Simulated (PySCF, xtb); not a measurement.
norbornadiene (C₇H₈), SMILES C1=CC2C=CC1C2. One conformer was computed; it need not be the lowest.

Harmonic wavenumbers (cm⁻¹) from GFN2-xTB (xtb) at its own minimum, in rising order: 427, 427, 472, 525, 684, 752, 774, 813, 828, 830, 840, 927, 956, 961, 963, 998, 1010, 1031, 1067, 1093, 1119, 1177, 1200, 1205, 1230, 1230, 1250, 1287, 1485, 1635, 1670, 2990, 2995, 3022, 3024, 3135, 3137, 3153, 3154.

**Question.** What does ωB97X-D3(BJ)/def2-SVP (PySCF) give at its own minimum? (Estimate from the structure and the level; the computed values follow.)

**Answer.** 434, 458, 518, 559, 696, 729, 769, 802, 832, 909, 922, 938, 946, 966, 966, 969, 1001, 1039, 1081, 1132, 1134, 1217, 1257, 1271, 1283, 1287, 1328, 1358, 1486, 1669, 1712, 3095, 3158, 3161, 3167, 3236, 3237, 3261, 3263. Paired by order, the mean absolute difference is 50 cm⁻¹ and the zero-point energies are 79.3 and 81.8 kcal/mol.
